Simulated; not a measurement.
Task: Fm3+, configuration [Xe] 4f14 5d10 5f11.5 6s1.5 6p6 (fractional occupations, a model configuration). All-electron calculation, Dirac Kohn-Sham, PBE, spin-unpolarised, spherical densities, finite nucleus; open shells fill j = l - 1/2 first; Fermi nuclear charge, rms radius 5.89 fm (estimated from 0.836 A^(1/3) + 0.57 fm). Program: a radial shooting solver on a logarithmic mesh with Libxc functionals. Some entries of the table are withheld. Estimate them.

orbital  occ.  eigenvalue (eV)  r(max) (bohr)
1s1/2       2        -142167.0       0.006922
2s1/2       2        -27455.51            (1)
2p1/2       2        -26595.61        0.02952
2p3/2       4        -20749.40        0.03955
3s1/2       2        -7130.554         0.1207
3p1/2       2        -6727.543         0.1110
3p3/2       4        -5351.372         0.1307
3d3/2       4        -4715.891        0.09983
3d5/2       6        -4451.444         0.1049
4s1/2       2        -1921.846         0.2676
4p1/2       2        -1733.496         0.2626
4p3/2       4        -1359.938         0.2998
4d3/2       4        -1062.215            (2)
4d5/2       6        -995.8841            (3)
4f5/2       6        -603.5589         0.2476
4f7/2       8        -585.1373         0.2520
5s1/2       2        -463.2751         0.5444
5p1/2       2        -385.2948         0.5552
5p3/2       4        -288.6288         0.6292
5d3/2       4        -174.3442         0.6658
5d5/2       6        -160.0364         0.6890
6s1/2     1.5         -88.5140          1.140
6p1/2       2         -64.9601          1.231
6p3/2       4         -49.3704          1.439
5f5/2       6         -35.2524         0.8147
5f7/2     5.5         -33.1923         0.8318
7s1/2       0         -24.5051          2.700
6d3/2       0         -24.1879          1.889
6d5/2       0         -23.0547          1.981
7p1/2       0         -19.1184          3.100
7p3/2       0         -16.5566          3.537

Result: 
(1) 2s1/2 r(max) (bohr): 0.04254
(2) 4d3/2 r(max) (bohr): 0.2864
(3) 4d5/2 r(max) (bohr): 0.2967

The calculation behind this took 0.3 s (wall time) on one thread (processor not recorded).
